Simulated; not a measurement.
Reaction (redistribution): `CB[SiH2]BC` + `C[SiH2][AlH][OH]` → `CB[SiH2]O` + `C[BH][AlH][SiH2]C`

Isolated molecules relaxed with PBE0-D4/def2-TZVP; ΔE leaves out vibrations. CCSD(T)/CBS adds triple-zeta CCSD(T) − MP2 to the extrapolated MP2 energy (def2 sets, frozen cores). Functionals use def2-TZVPP. B3LYP here is the variant with VWN-RPA as its local correlation; programs differ in this. One conformer a species, not always the lowest.

```tsv
level	ΔE (kcal/mol)	difference from CCSD(T)/CBS
PBE-D4	21.0	0.8
r2SCAN-D4	21.2	1.0
PBE0-D4	20.0	-0.2
B3LYP-D4	20.4	0.2
ωB97X-V	19.6	-0.6
ωB97M-V	19.9	-0.3
B2PLYP	20.4	0.2
PBE	20.7	0.5
r2SCAN	21.2	1.0
PBE0	19.8	-0.4
B3LYP	19.9	-0.3
HF/def2-TZVPP	16.6	-3.6
MP2/def2-TZVPP	21.1	0.9
SCS-MP2/def2-TZVPP	19.9	-0.3
CCSD/def2-TZVPP	19.4	-0.8
CCSD(T)/def2-TZVPP	20.1	-0.1
HF/def2-QZVPP	16.5	-3.7
MP2/def2-QZVPP	21.1	0.9
SCS-MP2/def2-QZVPP	19.9	-0.3
HF/CBS(def2)	16.5	-3.7
MP2/CBS(def2)	21.1	0.9
CCSD/CBS(def2)	19.5	-0.7
CCSD(T)/CBS	20.2	0
```

Largest T1 diagnostic among the species: 0.013.

In def2-TZVPP, CCSD(T) changes the Hartree–Fock value by +3.5 kcal/mol (the triples alone add +0.6 kcal/mol) and MP2 changes it by +4.5 kcal/mol. From PBE to PBE0 (25 % exact exchange), in def2-TZVPP and without D4, ΔE moves by −1.0 kcal/mol.

CCSD(T)/CBS has its own doubt, a few kJ/mol and more with outer-core shells, so smaller differences from it don't rank the levels.

Wall times of runs on species here (11 to 15 atoms): PBE-D4/def2-TZVPP single point (4 runs), 2.6 to 4.2 s each; B3LYP-D4/def2-TZVPP single point (4 runs), 4.9 to 8.5 s each; MP2/def2-QZVPP single point (4 runs), 22 to 45 s each; CCSD(T)/def2-TZVPP single point (4 runs), 3.8 to 22 min each. They ran on 2 to 4 threads of various Arm Neoverse and Intel Xeon processors. The hosts were shared with other jobs. The program was a development build.
